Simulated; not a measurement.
The radium ion Ra+, configuration [Rn] 7s1.

Calculated with a radial shooting solver on a logarithmic mesh with Libxc functionals: non-relativistic Kohn-Sham, PBE, spin-polarised, spherical densities, point nucleus; open shells are filled with parallel spins first (spin-orbit coupling, left out, can overturn this in heavy ions); relativity is left out, which matters for an element this heavy.

Energy parts (hartree):
| part | energy |
|---|---|
| total | -23097.9981 |
| kinetic | 23093.1081 |
| electron-nucleus | -54815.0771 |
| Hartree | 9029.0740 |
| exchange-correlation | -405.1030 |

Orbitals (lengths in bohr, moments of r in powers of bohr; <r^-3> diverges for s and p1/2):
| orbital | occ. | eigenvalue (hartree) | <r^-3> |
|---|---|---|---|
| 1s up | 1 | -3365.037 | - |
| 1s down | 1 | -3365.037 | - |
| 2s up | 1 | -577.5728 | - |
| 2s down | 1 | -577.5727 | - |
| 2p up | 3 | -557.8299 | 24480 |
| 2p down | 3 | -557.8298 | 24480 |
| 3s up | 1 | -142.8869 | - |
| 3s down | 1 | -142.8868 | - |
| 3p up | 3 | -133.3357 | 5479 |
| 3p down | 3 | -133.3356 | 5479 |
| 3d up | 5 | -115.4999 | 991.1 |
| 3d down | 5 | -115.4998 | 991.1 |
| 4s up | 1 | -34.76728 | - |
| 4s down | 1 | -34.76709 | - |
| 4p up | 3 | -30.44259 | 1376 |
| 4p down | 3 | -30.44240 | 1376 |
| 4d up | 5 | -22.40852 | 226.1 |
| 4d down | 5 | -22.40832 | 226.1 |
| 4f up | 7 | -11.36304 | 55.90 |
| 4f down | 7 | -11.36284 | 55.90 |
| 5s up | 1 | -7.33903 | - |
| 5s down | 1 | -7.33856 | - |
| 5p up | 3 | -5.74309 | 303.0 |
| 5p down | 3 | -5.74256 | 303.0 |
| 5d up | 5 | -3.01084 | 39.57 |
| 5d down | 5 | -3.01004 | 39.58 |
| 6s up | 1 | -1.23741 | - |
| 6s down | 1 | -1.23453 | - |
| 6p up | 3 | -0.82209 | 44.72 |
| 6p down | 3 | -0.81767 | 45.11 |
| 7s up | 1 | -0.26538 | - |

The highest occupied level is 7s up at -7.221 eV. The electron density at the nucleus is 4.911e+05 e/bohr^3. The spin density at the nucleus is 8.227 e/bohr^3 (1s 0.019, 2s 0.005, 3s 0.003, 4s -0.003, 5s -0.007, 6s -0.173, 7s 8.383). Virial ratio -V/T = 2.00021. The density falls to 0.001 e/bohr^3 at r = 4.90 bohr. Summed over all electrons, <r^2> = 86.88 bohr^2, which gives a Langevin (diamagnetic) susceptibility term of -68.8 x 10^-6 cm^3/mol.

Cost: the run behind this took 0.25 s on one thread (processor not recorded).
